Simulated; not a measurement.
All-electron atom: the rutherfordium ion Rf2+ in [Rn] 5f14 7s2 (the NIST ground configuration). Calculated with a radial shooting solver on a logarithmic mesh with Libxc functionals: scalar-relativistic Kohn-Sham, PBE, spin-unpolarised, spherical densities, finite nucleus; Fermi nuclear charge, rms radius 5.95 fm (estimated from 0.836 A^(1/3) + 0.57 fm).

Unscreened Slater integrals over Kohn-Sham orbitals (eV).

\begin{tabular}{lr}
integral & value \\ \hline
F0(7s,7s) & 8.6581 \\
F0(7s,5f) & 10.949 \\
G3(7s,5f) & 0.57241 \\
F0(7s,6p) & 10.456 \\
G1(7s,6p) & 1.2356 \\
F0(7s,6s) & 10.753 \\
G0(7s,6s) & 0.45945 \\
F0(5f,5f) & 26.440 \\
F2(5f,5f) & 13.189 \\
F4(5f,5f) & 8.6565 \\
F6(5f,5f) & 6.3760 \\
F0(5f,6p) & 19.666 \\
F2(5f,6p) & 8.2438 \\
G2(5f,6p) & 4.8295 \\
G4(5f,6p) & 3.6460 \\
F0(5f,6s) & 23.217 \\
G3(5f,6s) & 6.7922 \\
F0(6p,6p) & 17.004 \\
F2(6p,6p) & 9.3078 \\
F0(6p,6s) & 18.748 \\
G1(6p,6s) & 11.249 \\
F0(6s,6s) & 21.476 \\
\end{tabular}

The run behind this took 2.5 s (wall time) on one thread (processor not recorded).
